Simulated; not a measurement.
Here is a job for the program.
Input:
```yaml
crystal:
  periodic: [false, false, false]
  atoms:
    - {symbol: C, position_ang: [0.00737565, -0.54258092, -0.03551608]}
    - {symbol: O, position_ang: [-0.02399647, 0.76721111, 0.02617374]}
    - {symbol: H, position_ang: [1.05649778, -0.91275134, 0.04462160]}
    - {symbol: H, position_ang: [-0.43522191, -0.98812215, 0.88627883]}
    - {symbol: H, position_ang: [-0.47355799, -0.98132992, -0.92719387]}
basis:
  gaussian:
    orbitals: def2-SVP
hamiltonian:
  xc: {name: B2PLYP}
magnetization: {spin_polarized: true, initial_magnetization: 1}
```

Problem. What is the computed number of basis functions (B2PLYP/def2-SVP run with an electronic-structure code)?

Solution. 43

Problem. Estimate the unscaled MP2 correlation energy (frozen core, before B2PLYP's factor of 0.27) that B2PLYP/def2-SVP returns for this input.

Solution. -0.3508 Eh

Problem. Estimate the total energy that B2PLYP/def2-SVP returns for this input.

Solution. -114.8416 Eh

Problem. What SCF-reference <S^2> does B2PLYP/def2-SVP give?

Solution. 0.756
